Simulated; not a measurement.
One change: `OB(O)[O][GeH3]` becomes `O=CB(O)O`.

PBE0-D4/def2-TZVP geometries, multiplicity 1. Each molecule was computed in one conformer, which needn't be the lowest.

Scalar relativity is left out up to krypton.

| property | `OB(O)[O][GeH3]` |
| --- | --- |
| HOMO–LUMO gap (PBE0/def2-TZVPP) / eV | 8.94 |
| LUMO energy (PBE0/def2-TZVPP) / eV | 0.18 |
| HOMO energy (PBE/def2-TZVPP) / eV | -7.21 |
| ideal-gas entropy at 298 K and 1 bar (rigid rotor, harmonic PBE0-D4/def2-TZVP) / J/(mol·K) | 350 |
| HOMO–LUMO gap (B3LYP/def2-TZVPP) / eV | 8.40 |
| HOMO energy (PBE0/def2-TZVPP) / eV | -8.76 |

(1) Give the same properties after the change, and the shifts. (An estimate is asked.)

Results:

(1) The program gave:
```tsv
property	`O=CB(O)O`	shift
HOMO–LUMO gap (PBE0/def2-TZVPP) / eV	5.47	-3.47
LUMO energy (PBE0/def2-TZVPP) / eV	-1.99	-2.17
HOMO energy (PBE/def2-TZVPP) / eV	-5.84	1.37
ideal-gas entropy at 298 K and 1 bar (rigid rotor, harmonic PBE0-D4/def2-TZVP) / J/(mol·K)	305	-45
HOMO–LUMO gap (B3LYP/def2-TZVPP) / eV	4.99	-3.41
HOMO energy (PBE0/def2-TZVPP) / eV	-7.46	1.30
```

With PBE0 the HOMO rises by 1.30 eV and the LUMO falls by 2.17 eV, so the gap narrows by about 3.47 eV. PBE moves the HOMO by 1.37 eV and ωB97M-V by 1.24 eV. The zero-point energy changes by -24.8 kJ/mol with -6 modes.

B3LYP here is the variant with VWN-RPA as its local correlation; programs differ in this.

Positive LUMOs are unbound, so they and the gaps depend on the basis.

Wall times of runs on species here (8 to 10 atoms): PBE0-D4/def2-TZVPP single point (2 runs), 1.1 to 1.8 s each; B97M-V/def2-TZVPP single point (2 runs), 2.7 to 4.3 s each; wB97M-V/def2-TZVPP single point (2 runs), 3.9 to 5 s each; PBE0-D4/def2-TZVP relaxation (2 runs), 14 to 15 s each; PBE0-D4/def2-TZVP vibrational analysis (2 runs), 58 to 63 s each. They ran on 2 to 4 threads of Intel Xeon 6975P-C (where recorded). Some hosts were shared with other jobs. The program was a development build.
